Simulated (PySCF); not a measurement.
Atomic charges by several schemes

Compound: RuCp(CO)2(SeMe), C8H8O2RuSe (singlet state).
Structure used (PBE0-D3(BJ)/def2-SVP), in Å, numbered top down from 1:
```xyz
20
C8H8O2RuSe angstrom
Ru    -0.2200    0.6346   -0.2998
C      0.9327   -0.1442    1.4726
C     -0.4295   -0.5044    1.6531
C     -1.2076    0.6831    1.7270
C     -0.3111    1.7972    1.6058
C      1.0058    1.2903    1.4486
H      1.7731   -0.8315    1.3951
H     -0.8250   -1.5186    1.6673
H     -2.2851    0.7331    1.8708
H     -0.5898    2.8494    1.6400
H      1.9127    1.8843    1.3474
C      1.0704    0.6372   -1.6313
O      1.8899    0.6337   -2.4334
C     -1.3102    1.7196   -1.3445
O     -1.9840    2.4089   -1.9637
Se    -1.2820   -1.3156   -1.4584
C      0.2256   -2.5463   -1.6188
H      0.9964   -2.1513   -2.2947
H     -0.1713   -3.4792   -2.0451
H      0.6716   -2.7663   -0.6387
```

Density: PBE0/pcSseg-1 (def2-TZVP on Ru) (PySCF); schemes: Mulliken and ESP-fitted. Geometry: PBE0-D3(BJ)/def2-SVP; no solvent, vibrations or thermal averaging. Atoms past krypton carry effective core potentials; spin–orbit coupling is left out. The calculation is non-relativistic apart from the core potentials, for selenium too.

Q: At which atom do the 2 schemes differ most?

A: At C3: from -0.226 (ESP-fitted) to +0.026 e (Mulliken), 0.252 e apart.

Q: For which atoms does the sign change between the 2 schemes (beyond +0.03 e in one, beyond −0.03 e in another)?

A: C2. Atomic charges aren't observables, and each scheme defines them in its own way.

Q: Which atoms carry the lowest charge in the Mulliken and ESP-fitted schemes?

A: The schemes don't all agree: Mulliken Ru1 (-0.513); ESP-fitted C17 (-0.530).

Q: Give the atomic charges in each scheme.

A: In e:

```csv
atom,environment,Mulliken,ESP-fitted
Ru1,ruthenium bonded to 7 C and Se,-0.513,-0.303
C2,"carbon bonded to 2 C, Ru and H",-0.099,+0.063
C3,"carbon bonded to 2 C, Ru and H",+0.026,-0.226
C4,"carbon bonded to 2 C, Ru and H",-0.091,-0.053
C5,"carbon bonded to 2 C, Ru and H",-0.044,-0.087
C6,"carbon bonded to 2 C, Ru and H",-0.047,-0.269
H7,hydrogen on C2,+0.125,+0.147
H8,hydrogen on C3,+0.130,+0.197
H9,hydrogen on C4,+0.128,+0.168
H10,hydrogen on C5,+0.124,+0.167
H11,hydrogen on C6,+0.123,+0.209
C12,carbon bonded to O and Ru,+0.357,+0.287
O13,oxygen bonded to C,-0.247,-0.209
C14,carbon bonded to O and Ru,+0.355,+0.346
O15,oxygen bonded to C,-0.239,-0.231
Se16,selenium bonded to C and Ru,-0.156,-0.219
C17,carbon bonded to Se and 3 H,-0.365,-0.530
H18,hydrogen on C17,+0.151,+0.174
H19,hydrogen on C17,+0.145,+0.210
H20,hydrogen on C17,+0.135,+0.159
```

Mean size of the charges over all atoms: ESP-fitted 0.213 e, Mulliken 0.180 e. Each set sums to the total charge, 0, to within 0.001 e. The ESP scheme fits charges at the nuclei, held to the total charge, to the electrostatic potential on points at 1.4 to 2.0 times the van der Waals radii.

Q: How many electrons does the Mulliken scheme count on C17?

A: Z − q = 6 − (-0.365) = 6.365.

Q: Sum the charges by element, for elements with more than one atom.

A: 
```json
{"element": "C", "atoms": "8", "Mulliken": "+0.092", "ESP-fitted": "-0.469"}
{"element": "H", "atoms": "8", "Mulliken": "+1.062", "ESP-fitted": "+1.431"}
{"element": "O", "atoms": "2", "Mulliken": "-0.485", "ESP-fitted": "-0.440"}
```

Run time: the PBE0/pcSseg-1 Ru:def2-TZVP NMR shielding run behind this (20 atoms in its input) took 2 min of wall time on 2 threads of Intel Xeon Platinum 8259CL, with a peak memory of 2.4 GiB. The host was shared, so the time is rough.
